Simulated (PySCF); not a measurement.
# Telling isomers of C$_{4}$H$_{11}$NOSi$_{3}$ apart by NMR

Method: GFN2-xTB geometry, PBE0/pcSseg-1 with gauge-including orbitals, in PySCF (fast rotation and ring inversion assumed for equivalent nuclei, one computed conformer, no relativistic terms, gas phase).

Scale: TMS for 1H (31.72 ppm) and 13C (186.93 ppm) (reference shieldings calculated alike). Where no couplings were computed, multiplicities follow the n + 1 count of equivalent neighbours, and m marks all less simple cases (inequivalent or close neighbours, rings, F or P nearby). Shifts are as computed. Against solution values, carbons near 30 ppm lie about +3 ppm off and those near 130 ppm about +5 ppm. Of 1309 compounds with measured shifts, 239 miss one by over three times the rms of a fit or turn the order of signals round; such compounds aren't used in these exercises. OH and NH positions are gas-phase values without hydrogen bonding to other molecules.

(1) Tabulate the signals of `[SiH3]c1ccoc1N([SiH3])[SiH3]`, `C=C[SiH2]O[Si@@H]1C=C[SiH2]N1`, `C=C1C=CO[Si@@H]1N([SiH3])[SiH3]`, `COC[Si]1(C#N)[SiH2]C[SiH2]1`, `[SiH3]N[Si@@H]1C=CC(O[SiH3])=C1` and their relative energies.

(2) What is the quickest way to tell [SiH3]c1ccoc1N([SiH3])[SiH3] from C=C[SiH2]O[Si@@H]1C=C[SiH2]N1?

(3) What is the quickest way to tell [SiH3]c1ccoc1N([SiH3])[SiH3] from COC[Si]1(C#N)[SiH2]C[SiH2]1?

(4) What is the quickest way to tell [SiH3]c1ccoc1N([SiH3])[SiH3] from [SiH3]N[Si@@H]1C=CC(O[SiH3])=C1?

Answers

(1) 
```json
{"SMILES": "[SiH3]c1ccoc1N([SiH3])[SiH3]", "carbon types": "2×C 2×CH", "δC": "169.2, 138.3, 126.2, 84.9", "δH": "7.12 (m, 1H), 6.50 (m, 1H), 4.93 (s, 6H), 4.64 (s, 3H)", "E rel. (kcal/mol)": "65.2"}
{"SMILES": "C=C[SiH2]O[Si@@H]1C=C[SiH2]N1", "carbon types": "3×CH 1×CH2", "δC": "161.0, 155.9, 144.6, 141.6", "δH": "7.50 (m, 1H), 7.46 (m, 1H), 6.52 (m, 1H), 6.21 (m, 1H), 6.13 (m, 1H), 5.45 (m, 1H), 5.41 (m, 1H), 5.38 (m, 1H), 5.31 (m, 1H), 5.17 (m, 1H), 0.48 (br s, 1H)", "E rel. (kcal/mol)": "0.0"}
{"SMILES": "C=C1C=CO[Si@@H]1N([SiH3])[SiH3]", "carbon types": "1×C 2×CH 1×CH2", "δC": "159.4, 152.7, 126.4, 121.5", "δH": "6.82 (d, 1H), 6.10 (d, 1H), 6.10 (br s, 1H), 5.59 (br s, 1H), 5.55 (s, 1H), 4.81 (s, 6H)", "E rel. (kcal/mol)": "29.1"}
{"SMILES": "COC[Si]1(C#N)[SiH2]C[SiH2]1", "carbon types": "1×C 2×CH2 1×CH3", "δC": "123.6, 67.6, 65.3, -9.6", "δH": "4.85 (m, 2H), 4.81 (m, 2H), 3.61 (s, 3H), 3.57 (s, 2H), 0.69 (m, 1H), 0.66 (m, 1H)", "E rel. (kcal/mol)": "78.3"}
{"SMILES": "[SiH3]N[Si@@H]1C=CC(O[SiH3])=C1", "carbon types": "1×C 3×CH", "δC": "176.7, 154.1, 142.5, 92.9", "δH": "6.81 (d, 1H), 6.39 (m, 1H), 5.21 (m, 1H), 4.97 (s, 3H), 4.85 (s, 3H), 4.19 (d, 1H), -0.03 (br s, 1H)", "E rel. (kcal/mol)": "42.8"}
```

Energies are electronic energies at PBE0/pcSseg-1 on these geometries, without zero-point or thermal terms, each for the one conformer computed, which needn't be the lowest.

(2) Both give the same number of carbon signals, but DEPT or the intensities differ. The first has an aromatic carbon bearing nitrogen (C) at 169.2 ppm, the second a terminal =CH2 carbon at 144.6 ppm. Their most deshielded carbons lie at 169.2 and 161.0 ppm.

(3) Both give the same number of carbon signals, but DEPT or the intensities differ. The first has an aromatic CH next to the ring oxygen at 138.3 ppm, the second an sp3 CH2 bonded to O and Si at 67.6 ppm. Their most deshielded carbons lie at 169.2 and 123.6 ppm. In the proton spectra the most deshielded non-exchanging signals are 7.12 (m, 1H) and 4.85 (m, 2H).

(4) Both give the same number of carbon signals, but DEPT or the intensities differ. The first has a substituted aromatic carbon (C) at 84.9 ppm, the second a β carbon of an enol-ether or enamine type C=C (CH) at 92.9 ppm. Their most deshielded carbons lie at 169.2 and 176.7 ppm.

Run times: 5 timed runs behind this (PBE0/pcSseg-1 NMR shielding; inputs of 20 atoms) took 67 s to 2 min of wall time each (median 99 s), on one thread of Arm Neoverse N1 or Arm Neoverse V2. The hosts were shared with other jobs, which can slow a run.
